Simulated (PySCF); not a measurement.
The aim was a calculation of CH₅BFN (SMILES CNBF), singlet, geometry from GFN2-xTB with HF/6-31G, TDA run with PySCF.

Input for PySCF:
```python
from pyscf import gto, scf, tdscf

mol = gto.M(
    atom='''
B    -0.25199469    0.76231177    0.19931135
F     0.42442405    1.43317286    1.13799954
H    -1.17362293    1.27723897   -0.30461586
N     0.18817932   -0.50724772   -0.11520183
C    -0.36186125   -1.42727562   -1.08163436
H     0.99418790   -0.87734548    0.36902233
H    -0.68324154   -2.35336896   -0.59763441
H     0.37833563   -1.67583847   -1.84682402
H    -1.22158980   -0.96641286   -1.56228167
''',
    basis='6-31g',
    verbose=4,
)

mf = scf.RHF(mol)
mf.kernel()
td = mf.TDA()
td.nstate = 5
td.kernel()
td.analyze()
```

The log (banner, timings and long lists left out):

```
PySCF version 2.14.0

[INPUT] verbose = 4
[INPUT] num. atoms = 9
[INPUT] num. electrons = 32
[INPUT] charge = 0
[INPUT] spin (= nelec alpha-beta = 2S) = 0
[INPUT] symmetry False subgroup None
[INPUT] Mole.unit = angstrom
[INPUT] Symbol           X                Y                Z      unit          X                Y                Z       unit  Magmom
[...]
nuclear repulsion = 112.795038746828
number of shells = 30
number of NR pGTOs = 108
number of NR cGTOs = 46
basis = 6-31g
ecp = {}

******** <class 'pyscf.scf.hf.RHF'> ********
method = RHF
initial guess = minao
damping factor = 0
level_shift factor = 0
DIIS = <class 'pyscf.scf.diis.CDIIS'>
diis_start_cycle = 1
diis_space = 8
diis_damp = 0
SCF conv_tol = 1e-09
SCF conv_tol_grad = None
SCF max_cycles = 50
direct_scf = True
direct_scf_tol = 1e-13
Set gradient conv threshold to 3.16228e-05
Initial guess from minao.
init E= -219.90265113722
[...]
cycle= 1 E= -219.313852971914  delta_E= 0.589  |g|= 0.47  |ddm|= 2.49
[...]
cycle= 2 E= -219.360487951384  delta_E= -0.0466  |g|= 0.258  |ddm|= 0.566
[...]
cycle= 3 E= -219.371240651875  delta_E= -0.0108  |g|= 0.0411  |ddm|= 0.186
[...]
cycle= 4 E= -219.371809426438  delta_E= -0.000569  |g|= 0.00783  |ddm|= 0.057
[...]
cycle= 5 E= -219.371828589755  delta_E= -1.92e-05  |g|= 0.00238  |ddm|= 0.0106
[...]
cycle= 6 E= -219.371830887535  delta_E= -2.3e-06  |g|= 0.000695  |ddm|= 0.00456
[...]
cycle= 7 E= -219.371831089031  delta_E= -2.01e-07  |g|= 0.000207  |ddm|= 0.00129
[...]
cycle= 8 E= -219.371831111613  delta_E= -2.26e-08  |g|= 5.46e-05  |ddm|= 0.000376
[...]
cycle= 9 E= -219.371831113136  delta_E= -1.52e-09  |g|= 9.6e-06  |ddm|= 9.38e-05
[...]
cycle= 10 E= -219.371831113197  delta_E= -6.18e-11  |g|= 3.14e-06  |ddm|= 1.67e-05
[...]
Extra cycle  E= -219.371831113203  delta_E= -5.34e-12  |g|= 1.33e-06  |ddm|= 4.58e-06
converged SCF energy = -219.371831113203
<class 'pyscf.tdscf.rhf.TDA'> does not have attributes  nstate

******** <class 'pyscf.tdscf.rhf.TDA'> for <class 'pyscf.scf.hf.RHF'> ********
nstates = 3 singlet
deg_eia_thresh = 1.000e-03
wfnsym = None
conv_tol = 1e-05
eigh lindep = 1e-12
eigh level_shift = 0
eigh max_cycle = 100

Excitation energies (eV)
[ 9.59382832  9.90709981 10.53809547]

** Singlet excitation energies and oscillator strengths **
Excited State   1:      9.59383 eV    129.23 nm  f=0.0017
      16 -> 18       -0.61943
      16 -> 19        0.29024
Excited State   2:      9.90710 eV    125.15 nm  f=0.3941
      16 -> 17       -0.68544
Excited State   3:     10.53810 eV    117.65 nm  f=0.0309
      14 -> 17        0.12596
      15 -> 17        0.67875

** Transition electric dipole moments (AU) **
state          X           Y           Z        Dip. S.      Osc.
  1         0.0503      0.0321     -0.0592      0.0071      0.0017
  2         0.2483     -1.1748     -0.4262      1.6236      0.3941
  3        -0.2071     -0.1322      0.2437      0.1198      0.0309

** Transition velocity dipole moments (imaginary part, AU) **
state          X           Y           Z        Dip. S.      Osc.
  1        -0.0072     -0.0046      0.0085      0.0001      0.0003
  2         0.0384     -0.2587     -0.1077      0.0800      0.1465
  3        -0.0508     -0.0324      0.0598      0.0072      0.0124

** Transition magnetic dipole moments (imaginary part, AU) **
state          X           Y           Z
  1        -0.2974      0.5322      0.0359
  2        -0.1597     -0.1019      0.1880
  3        -0.6638     -0.7931     -0.9943
```

Q: What went wrong, and how is it mended?

A: td.nstate is no attribute, so the default of three states ran. The run ends without an error and gives excitation energies of 9.59, 9.91, 10.54 eV, where the correct input gives 9.59, 9.91, 10.54, 11.65, 11.98 eV. Mend: td.nstates.
```diff
 td = mf.TDA()
-td.nstate = 5
+td.nstates = 5
 td.kernel()
```
